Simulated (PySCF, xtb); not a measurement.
B(F)(Cl)2(OH2) (BCl₂FH₂O), SMILES FB(Cl)Cl.O (of its parts, which are bonded in the computed structure), neutral, multiplicity 1.

Harmonic wavenumbers (cm⁻¹) from GFN2-xTB (xtb) at its own minimum, in rising order: 96, 183, 197, 236, 274, 309, 398, 468, 588, 676, 759, 1088, 1404, 3429, 3466.

Q: What does PBE0-D3(BJ)/def2-SVP (PySCF) give at its own minimum? (An estimate is asked for; the answer gives what the named calculation found.)

A: 121, 222, 245, 317, 355, 367, 483, 604, 659, 789, 972, 1227, 1583, 3739, 3847. Paired by order, the mean absolute difference is 131 cm⁻¹ and the zero-point energies are 19.4 and 22.2 kcal/mol.
